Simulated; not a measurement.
`N[SiH]([SiH3])BF` + ethanol → `CCOBF` + `N[SiH2][SiH3]`  (cleavage of the B–Si bond)

Isolated molecules relaxed with PBE0-D4/def2-TZVP; ΔE leaves out vibrations. CBS: MP2 limit from def2 TZ/QZ plus the TZ coupled-cluster correction, frozen cores. This one scheme is used for every species. DFT in def2-TZVPP. B3LYP here is the variant with VWN-RPA as its local correlation; programs differ in this. Each species was taken in one conformer, which may not be the lowest.

`N[SiH]([SiH3])BF`:

```xyz
12

N     0.971    0.693    1.548
Si    0.007    0.678    0.118
Si   -1.515   -1.118   -0.020
B     1.198    0.558   -1.514
F     2.477    0.237   -1.377
H     0.560    0.601    2.463
H     1.892    0.287    1.519
H    -0.825    1.916    0.032
H    -2.372   -1.162    1.198
H    -0.797   -2.420   -0.116
H    -2.403   -0.985   -1.209
H     0.808    0.714   -2.641
```

`CCO`:

Cartesian coordinates in Å:
```
C 0.748 0.487 0.191
C -0.520 -0.062 -0.424
O -0.784 -1.396 -0.040
H 0.946 1.501 -0.167
H 1.603 -0.143 -0.063
H 0.670 0.532 1.282
H -0.434 -0.084 -1.513
H -1.372 0.590 -0.181
H -0.857 -1.424 0.917
```

`CCOBF`:

```xyz
11

C    -0.975    0.040    1.153
C    -0.329   -0.629   -0.034
O     0.046    0.340   -1.003
B     1.329    0.596   -1.286
F     1.588    1.532   -2.188
H    -1.314   -0.712    1.870
H    -1.837    0.631    0.839
H    -0.270    0.703    1.659
H    -1.029   -1.313   -0.521
H     0.549   -1.207    0.273
H     2.241    0.019   -0.764
```

`N[SiH2][SiH3]`:

```xyz
10

N     1.769    0.264   -0.067
Si    0.202    0.681    0.520
Si   -1.376   -0.712   -0.505
H     2.065   -0.699   -0.053
H     2.548    0.877    0.116
H    -0.043    2.105    0.162
H     0.018    0.579    2.002
H    -1.011   -2.142   -0.291
H    -1.448   -0.466   -1.970
H    -2.724   -0.487    0.086
```

| level | ΔE (kcal/mol) | difference from CCSD(T)/CBS |
| --- | --- | --- |
| PBE-D4 | -40.1 | 3.4 |
| r2SCAN-D4 | -43.4 | 0.1 |
| PBE0-D4 | -41.6 | 1.9 |
| B3LYP-D4 | -43.8 | -0.3 |
| ωB97X-V | -43.3 | 0.2 |
| ωB97M-V | -44.5 | -1.0 |
| B2PLYP | -45.0 | -1.5 |
| PBE | -40.4 | 3.1 |
| r2SCAN | -43.5 | 0.0 |
| PBE0 | -41.9 | 1.6 |
| B3LYP | -44.3 | -0.8 |
| HF/def2-TZVPP | -47.9 | -4.4 |
| MP2/def2-TZVPP | -45.5 | -2.0 |
| SCS-MP2/def2-TZVPP | -45.5 | -2.0 |
| CCSD/def2-TZVPP | -44.5 | -1.0 |
| CCSD(T)/def2-TZVPP | -44.1 | -0.6 |
| HF/def2-QZVPP | -48.1 | -4.6 |
| MP2/def2-QZVPP | -45.2 | -1.7 |
| SCS-MP2/def2-QZVPP | -45.3 | -1.8 |
| HF/CBS(def2) | -48.1 | -4.6 |
| MP2/CBS(def2) | -44.8 | -1.3 |
| CCSD/CBS(def2) | -43.9 | -0.4 |
| CCSD(T)/CBS | -43.5 | 0 |

Largest T1 diagnostic among the species: 0.014.

From PBE to PBE0 (25 % exact exchange), in def2-TZVPP and without D4, ΔE moves by −1.5 kcal/mol. In def2-TZVPP, CCSD(T) changes the Hartree–Fock value by +3.8 kcal/mol (the triples alone add +0.4 kcal/mol) and MP2 changes it by +2.4 kcal/mol.

CCSD(T)/CBS has its own doubt, a few kJ/mol and more with outer-core shells, so smaller differences from it don't rank the levels.

Wall times of runs on species here (9 to 12 atoms): PBE-D4/def2-TZVPP single point (4 runs), 2 to 6 s each; r2SCAN-D4/def2-TZVPP single point (4 runs), 3.2 to 12 s each; wB97X-V/def2-TZVPP single point (4 runs), 5.5 to 15 s each; MP2/def2-QZVPP single point (3 runs), 15 to 36 s each; PBE0-D4/def2-TZVP relaxation (4 runs), 14 to 43 s each; PBE0-D4/def2-TZVP vibrational analysis (2 runs), 63 s to 2 min each. They ran on 2 to 4 threads of Arm Neoverse V2 (where recorded). Some hosts were shared, so the times are rough. The program was a development build.
